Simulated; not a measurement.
The numbers below are computed, except where a source is named.
The vanadium ion V18+, configuration [He] 2s2 2p1 (the NIST ground configuration). Code: a radial shooting solver on a logarithmic mesh with Libxc functionals. Model: non-relativistic Kohn-Sham, PBE, spin-polarised, spherical densities, point nucleus; open shells are filled with parallel spins first.

Normalised radial functions P(r) = r R(r), r in bohr:

```
   r/bohr * 1s up, o 1s down, + 2s up (the largest magnitude, 3.49, reaches the edge; | marks zero, & curves that meet)
 0.005221                             |  +    &
 0.005747                             |  +    &
 0.006326                             |  +     &
 0.006963                             |  +      &
 0.007665                             |   +      &
 0.008437                             |   +       &
 0.009287                             |   +        &
  0.01022                             |   +         &
  0.01125                             |    +         &
  0.01239                             |    +          &
  0.01374                             |    +           &
  0.01513                             |     +           &
  0.01665                             |     +            &
  0.01833                             |     +             &
  0.02018                             |      +             &
  0.02221                             |      +              &
  0.02445                             |      +               &
  0.02691                             |       +               &
  0.02963                             |       +                &
  0.03261                             |       +                 &
   0.0359                             |       +                 &
  0.03951                             |       +                  &
  0.04349                             |      +                   &
  0.04826                             |      +                   &
  0.05312                             |     +                   *o
  0.05848                             |     +                   &
  0.06437                             |    +                   &
  0.07085                             |   +                   &
  0.07799                             | +                   &
  0.08585                             |+                  &
   0.0945                            +|                  &
    0.104                          +  |               &
   0.1145                        +    |             &
    0.126                      +      |           &
   0.1387                    +        |         &
   0.1527                  +          |       &
   0.1695                 +           |     &
   0.1865               +             |    &
   0.2053              +              |  &
    0.226              +              | &
   0.2488              +              | &
   0.2739              +              |&
   0.3015               +             |&
   0.3318                +            &
   0.3653                 +           &
   0.4021                   +         &
   0.4426                     +       &
   0.4872                       +     &
   0.5406                        +    &
    0.595                          +  &
    0.655                           + &
    0.721                            +&
   0.7936                            +&
   0.8736                             &
   0.9616                             &
```

1s up: eigenvalue -6299.5 eV, 0 radial nodes, <r> = 0.0667 bohr, 90 % of the charge inside 0.119 bohr. 1s down: eigenvalue -6293.9 eV, 0 radial nodes, <r> = 0.0666 bohr, 90 % of the charge inside 0.119 bohr. 2s up: eigenvalue -1356.9 eV, 1 radial node at r = 0.0898 bohr, <r> = 0.283 bohr, 90 % of the charge inside 0.432 bohr.

Timing: the run behind this took 0.05 s of wall time on one thread (processor not recorded).
